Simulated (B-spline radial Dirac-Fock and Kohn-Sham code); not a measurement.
# Scattering functions of Al³⁺

System: the Al³⁺ ion in the configuration [He] 2s2 2p6.

Model: relativistic Hartree-Fock (Dirac-Fock) wave functions, averaged over the configuration. Program: an atomic code on a B-spline grid. f₀ is the Fourier transform of the spherical electron density, S the Waller-Hartree incoherent function, and s = sin θ/λ. The electron scattering factor follows from the Mott-Bethe formula f_e = 0.023934 Å⁻¹·(Z − f₀)/s².

| s (Å⁻¹) | f₀ | S | f_e (Å) | tabulated f₀ |
| --- | --- | --- | --- | --- |
| 0 | 10.000 | 0.000 | – | 10.000 |
| 0.06 | 9.904 | 0.114 | 20.580 | 9.904 |
| 0.08 | 9.831 | 0.202 | 11.851 | 9.831 |
| 0.1 | 9.738 | 0.312 | 7.807 | 9.738 |
| 0.12 | 9.626 | 0.443 | 5.608 | 9.625 |
| 0.16 | 9.350 | 0.763 | 3.412 | 9.349 |
| 0.2 | 9.013 | 1.147 | 2.386 | 9.011 |
| 0.25 | 8.523 | 1.690 | 1.714 | 8.520 |
| 0.31 | 7.866 | 2.394 | 1.279 | 7.861 |
| 0.39 | 6.936 | 3.348 | 0.954 | 6.930 |
| 0.49 | 5.798 | 4.462 | 0.718 | 5.791 |
| 0.62 | 4.508 | 5.669 | 0.529 | 4.501 |
| 0.78 | 3.321 | 6.750 | 0.381 | 3.313 |
| 0.98 | 2.391 | 7.598 | 0.264 | 2.385 |
| 1.24 | 1.776 | 8.215 | 0.175 | 1.771 |
| 1.56 | 1.438 | 8.660 | 0.114 | 1.434 |
| 1.96 | 1.214 | 9.048 | 0.073 | 1.214 |
| 2.46 | 0.994 | 9.401 | 0.047 | 0.996 |
| 3.1 | 0.744 | 9.685 | 0.031 | 0.747 |
| 3.9 | 0.501 | 9.864 | 0.020 | 0.503 |
| 4.91 | 0.302 | 9.952 | 0.013 | 0.303 |
| 6.17 | 0.165 | 9.986 | 0.008 | – |
| 7.76 | 0.083 | 9.996 | 0.005 | – |

Tabulated f₀: the analytical fit of Waasmaier and Kirfel, Acta Cryst. A51, 416 (1995). These are calculations too.

f₀ starts at the number of electrons, 10, and has fallen to half at s ≈ 0.57 Å⁻¹. The sum of ⟨r²⟩ over the electrons is 3.627 bohr². For an ion f_e diverges as s goes to zero, because of the net charge.
